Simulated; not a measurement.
This geometry of C2H3OSi (7 atoms, charge -1, multiplicity 1) is a first-order saddle point.

All numbers below come from RKS B3LYP/6-31G* in the program.

```xyz
7
Properties=species:S:1:pos:R:3
C -0.825 1.352 -0.256
C -0.081 0.383 0.255
Si 0.936 -0.747 1.134
O 0.781 -2.273 0.238
H -0.467 2.054 -1.027
H -1.871 1.538 0.036
H 1.527 -2.308 -0.380
```

Which two structures does it join? (They come from a converged band through this point; their orientation in space is the band's.)

No bond is made or broken. The dihedral C2–Si3–O4–H7 goes from 0 to -180°.

Initial state:

```xyz
7
Properties=species:S:1:pos:R:3
C -0.752 1.226 -0.273
C 0.009 0.339 0.350
Si 1.028 -0.719 1.308
O 1.212 -2.137 0.282
H -0.361 2.011 -0.945
H -1.853 1.268 -0.183
H 0.717 -1.988 -0.539
```

Final state:

```xyz
7
Properties=species:S:1:pos:R:3
C -0.849 1.438 -0.257
C -0.123 0.415 0.164
Si 0.876 -0.782 0.951
O 0.960 -2.119 -0.196
H -0.442 2.284 -0.838
H -1.934 1.538 -0.077
H 1.512 -2.774 0.254
```

How far does it lie above each of them?

4.4 kcal/mol above the first and 2.1 kcal/mol above the second. This is the barrier of this one path; another mechanism may lie lower. Limits of this set-up: an anion without diffuse functions, the dipole of an ion depends on the origin.

The run took 100 s on 1 thread of Intel(R) Xeon(R) 6975P-C (Granite Rapids) (shared host), peak memory 0.24 GiB.
